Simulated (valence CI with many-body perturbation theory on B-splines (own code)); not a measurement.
E1 line list for Po⁺

Method: relativistic CI+MBPT: five valence electrons over a frozen Dirac-Fock core [Xe] 4f14 5d10, radial functions for each j: 9 s, 9 p, 8 d, 6 f, 3 g, 1 h, with the one-electron correlation potential Σ1, the two-electron term Σ2, the three-electron term Σ3, Breit, model QED; selected CI, second order for the rest, scaled by the run's own slope (own B-spline code, finite nucleus).

Mean errors against measured p-block spectra of neutral and singly charged atoms are about 60 cm⁻¹ for light ones, 150 cm⁻¹ for heavy ones and 200 to 350 for 6p and 7p shells, the worst levels three or four times that. Among the levels kept, up to 1000 cm⁻¹ of a level comes from second order outside the variational space, and about a tenth of that is noise between levels of different J, which matters for small intervals.

Lines 51 to 100 of 222 in falling wavelength, among levels below 110164 cm⁻¹, chosen from the strongest by gf and those to the six lowest levels. Wavelengths and rates use the calculated energies, so an error of 300 cm⁻¹ moves a line at 8398 Å by 2.5 % and its rate by three times that or more. Electric multipoles are in the length gauge, E1 and E2 with the static RPA response of the core. Weak lines are less certain than strong ones. Lines between different terms over intervals too small for the method are left out, as are lines whose strength nearly cancels. Where a level lies close to another of its J and parity, the split of strength between their lines is uncertain. The highest levels of a list are the least certain.

Levels are named by their leading jj configuration (3d3/2^4 stands for four electrons in 3d with j = 3/2), which in mixed levels can hold well under half, so a name can repeat and another be missing. Letters in brackets count levels of one name in rising energy.

| λ vac (Å) | Upper | Lower | A (s⁻¹) | S (a.u.) |
| --- | --- | --- | --- | --- |
| 8398 | (6s^2 6p1/2 6p3/2 7p3/2) J=3/2 [b] | (6s^2 6p1/2 6p3/2 6d5/2) J=3/2 [a] | 3.18e+06 | 3.72e+00 |
| 8146 | (6s^2 6p1/2^2 8s) J=1/2 [a] | (6s^2 6p1/2^2 7p3/2) J=3/2 | 3.21e+07 | 1.71e+01 |
| 7690 | (6s^2 6p1/2 6p3/2 6d5/2) J=5/2 [a] | (6s^2 6p1/2^2 7p3/2) J=3/2 | 3.01e+06 | 4.06e+00 |
| 7582 | (5f7/2 6s^2 6p1/2^2) J=7/2 | (6s 6p1/2^2 6p3/2^2) J=5/2 | 2.07e+06 | 3.56e+00 |
| 7546 | (6s^2 6p1/2 6p3/2 7p3/2) J=5/2 [a] | (6s 6p1/2^2 6p3/2^2) J=5/2 | 3.23e+06 | 4.12e+00 |
| 7391 | (6s^2 6p1/2^2 8s) J=1/2 [b] | (6s^2 6p1/2^2 7p3/2) J=3/2 | 3.03e+07 | 1.21e+01 |
| 7262 | (6s^2 6p1/2 6p3/2 7p3/2) J=3/2 [a] | (6s 6p1/2^2 6p3/2^2) J=5/2 | 6.08e+06 | 4.59e+00 |
| 6829 | (5f5/2 6s^2 6p1/2^2) J=5/2 | (6s^2 6p1/2 6p3/2 7s) J=3/2 [b] | 2.62e+06 | 2.47e+00 |
| 6748 | (6s^2 6p1/2 6p3/2 7p1/2) J=1/2 | (6s^2 6p1/2 6p3/2 7s) J=1/2 | 1.89e+07 | 5.74e+00 |
| 6680 | (6s^2 6p1/2^2 7s) J=1/2 | (6s^2 6p3/2^3) J=3/2 | 7.65e+03 | 2.25e-03 |
| 6397 | (5f5/2 6s^2 6p1/2^2) J=5/2 | (6s^2 6p1/2 6p3/2 7s) J=5/2 | 8.70e+06 | 6.74e+00 |
| 6343 | (6s^2 6p1/2^2 7p1/2) J=1/2 | (6s^2 6p1/2^2 7s) J=1/2 | 6.29e+07 | 1.58e+01 |
| 6330 | (6s^2 6p1/2 6p3/2 7p3/2) J=3/2 [a] | (6s^2 6p1/2 6p3/2 7s) J=3/2 [b] | 1.02e+07 | 5.12e+00 |
| 6285 | (6s^2 6p1/2 6p3/2 7p3/2) J=3/2 [b] | (6s^2 6p1/2 6p3/2 6d3/2) J=3/2 [a] | 9.91e+06 | 4.86e+00 |
| 6279 | (6s^2 6p1/2 6p3/2 7p1/2) J=3/2 [a] | (6s^2 6p1/2 6p3/2 7s) J=1/2 | 2.19e+07 | 1.07e+01 |
| 6232 | (6s^2 6p1/2 6p3/2 7p1/2) J=5/2 | (6s^2 6p1/2 6p3/2 7s) J=3/2 [b] | 1.87e+07 | 1.34e+01 |
| 6172 | (6s^2 6p1/2 6p3/2 6d3/2) J=5/2 [b] | (6s^2 6p1/2^2 7p3/2) J=3/2 | 4.17e+07 | 2.90e+01 |
| 6164 | (6s^2 6p1/2 6p3/2 7p1/2) J=1/2 | (6s^2 6p1/2 6p3/2 7s) J=3/2 [a] | 4.79e+07 | 1.11e+01 |
| 6157 | (6s^2 6p1/2 6p3/2 7p3/2) J=1/2 [a] | (6s^2 6p1/2 6p3/2 7s) J=3/2 [b] | 1.40e+07 | 3.22e+00 |
| 5961 | (6s^2 6p1/2^2 8s) J=1/2 [a] | (6s^2 6p1/2^2 7p1/2) J=1/2 | 2.21e+07 | 4.61e+00 |
| 5957 | (6s^2 6p1/2 6p3/2 7p3/2) J=3/2 [a] | (6s^2 6p1/2 6p3/2 7s) J=5/2 | 7.53e+06 | 3.14e+00 |
| 5884 | (6s^2 6p1/2^2 8p3/2) J=3/2 | (6s^2 6p1/2 6p3/2 7s) J=3/2 [b] | 5.18e+06 | 2.09e+00 |
| 5869 | (6s^2 6p1/2 6p3/2 7p1/2) J=5/2 | (6s^2 6p1/2 6p3/2 7s) J=5/2 | 3.57e+07 | 2.14e+01 |
| 5793 | (6s^2 6p1/2^2 7d3/2) J=3/2 | (6s^2 6p1/2^2 7p3/2) J=3/2 | 1.62e+07 | 6.20e+00 |
| 5770 | (6s^2 6p1/2 6p3/2 7p1/2) J=3/2 [a] | (6s^2 6p1/2 6p3/2 7s) J=3/2 [a] | 4.51e+07 | 1.71e+01 |
| 5560 | (6s^2 6p1/2^2 8p3/2) J=3/2 | (6s^2 6p1/2 6p3/2 7s) J=5/2 | 6.75e+06 | 2.29e+00 |
| 5546 | (6s^2 6p1/2^2 8s) J=1/2 [b] | (6s^2 6p1/2^2 7p1/2) J=1/2 | 2.00e+07 | 3.36e+00 |
| 5170 | (6s^2 6p1/2 6p3/2 7p1/2) J=3/2 [b] | (6s^2 6p1/2 6p3/2 7s) J=5/2 | 5.14e+07 | 1.40e+01 |
| 5075 | (6s^2 6p1/2 6p3/2 7p3/2) J=3/2 [a] | (6s^2 6p1/2 6p3/2 7s) J=1/2 | 4.37e+07 | 1.13e+01 |
| 5011 | (5f5/2 6s^2 6p1/2^2) J=5/2 | (6s^2 6p1/2 6p3/2 7s) J=3/2 [a] | 3.55e+07 | 1.32e+01 |
| 4999 | (6s^2 6p1/2 6p3/2 7p3/2) J=3/2 [b] | (6s^2 6p1/2 6p3/2 7s) J=3/2 [b] | 7.08e+07 | 1.75e+01 |
| 4963 | (6s^2 6p1/2 6p3/2 7p3/2) J=1/2 [a] | (6s^2 6p1/2 6p3/2 7s) J=1/2 | 6.78e+07 | 8.18e+00 |
| 4935 | (6s^2 6p1/2^2 7p3/2) J=3/2 | (6s^2 6p1/2^2 7s) J=1/2 | 1.25e+08 | 2.97e+01 |
| 4900 | (6s^2 6p1/2 6p3/2 7p3/2) J=7/2 | (6s^2 6p1/2 6p3/2 7s) J=5/2 | 1.20e+08 | 5.56e+01 |
| 4856 | (6s^2 6p1/2 6p3/2 7p3/2) J=5/2 [a] | (6s^2 6p1/2 6p3/2 7s) J=3/2 [a] | 8.71e+07 | 2.95e+01 |
| 4784 | (6s^2 6p1/2^2 8p3/2) J=3/2 | (6s^2 6p1/2 6p3/2 7s) J=1/2 | 1.10e+07 | 2.38e+00 |
| 4768 | (6s^2 6p1/2^2 7d5/2) J=5/2 | (6s^2 6p1/2^2 7p3/2) J=3/2 | 6.87e+07 | 2.20e+01 |
| 4764 | (6s^2 6p1/2 6p3/2 7p3/2) J=5/2 [b] | (6s^2 6p1/2 6p3/2 7s) J=3/2 [b] | 6.93e+07 | 2.22e+01 |
| 4764 | (6s^2 6p1/2 6p3/2 7p3/2) J=3/2 [b] | (6s^2 6p1/2 6p3/2 7s) J=5/2 | 3.67e+07 | 7.83e+00 |
| 4737 | (6s^2 6p1/2 6p3/2 7p3/2) J=3/2 [a] | (6s^2 6p1/2 6p3/2 7s) J=3/2 [a] | 5.02e+07 | 1.05e+01 |
| 4639 | (6s^2 6p1/2 6p3/2 7p3/2) J=1/2 [a] | (6s^2 6p1/2 6p3/2 7s) J=3/2 [a] | 3.98e+07 | 3.92e+00 |
| 4639 | (6s^2 6p1/2 6p3/2 6d5/2) J=5/2 [b] | (6s^2 6p1/2^2 7p3/2) J=3/2 | 8.64e+06 | 2.56e+00 |
| 4595 | (6s^2 6p1/2^2 7d3/2) J=3/2 | (6s^2 6p1/2^2 7p1/2) J=1/2 | 1.02e+08 | 1.96e+01 |
| 4550 | (6s^2 6p1/2 6p3/2 7p3/2) J=5/2 [b] | (6s^2 6p1/2 6p3/2 7s) J=5/2 | 6.26e+07 | 1.74e+01 |
| 4492 | (6s^2 6p1/2 6p3/2 7p1/2) J=3/2 [b] | (6s^2 6p1/2 6p3/2 7s) J=1/2 | 2.04e+07 | 3.66e+00 |
| 4483 | (6s^2 6p1/2^2 8p3/2) J=3/2 | (6s^2 6p1/2 6p3/2 7s) J=3/2 [a] | 9.29e+06 | 1.65e+00 |
| 4439 | (6s^2 6p1/2 6p3/2 7p3/2) J=1/2 [b] | (6s^2 6p1/2 6p3/2 7s) J=3/2 [b] | 7.36e+07 | 6.36e+00 |
| 3967 | (6s^2 6p1/2^2 6d3/2) J=3/2 | (6s^2 6p3/2^3) J=3/2 | 3.77e+03 | 4.64e-04 |
| 3965 | (6s^2 6p1/2 6p3/2 6d5/2) J=3/2 [b] | (6s^2 6p1/2^2 7p1/2) J=1/2 | 2.10e+07 | 2.59e+00 |
| 3964 | (5f5/2 6s^2 6p1/2^2) J=5/2 | (6s^2 6p1/2^2 6d5/2) J=5/2 | 8.73e+06 | 1.61e+00 |

Run time: the calculation behind this took 11 min on one thread of Intel Xeon at 2.3 GHz. The host was shared with other jobs, which can slow a run.
